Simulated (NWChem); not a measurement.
```
                  SMILES   formula  geometry optimised at
-  ---------------------  --------  ---------------------
A               OB(Cl)Cl    BHOCl2          PBE0/def2-SVP
B               C1OCCOC1    C4H8O2    PBE-D3(BJ)/def2-SVP
C  O=C=[N][Al]([OH])[OH]  CH2AlNO3    PBE-D3(BJ)/def2-SVP
D           FC=C=C(Cl)Cl   C3HCl2F          PBE0/def2-SVP
```

Q: Rank by dipole moment, lowest first, as NWChem gives it at B3LYP/def2-SVP. Flexible species stand in one conformer each, which need not be the lowest.

A: B (0.00 D), D (1.20 D), A (1.93 D), C (2.73 D)
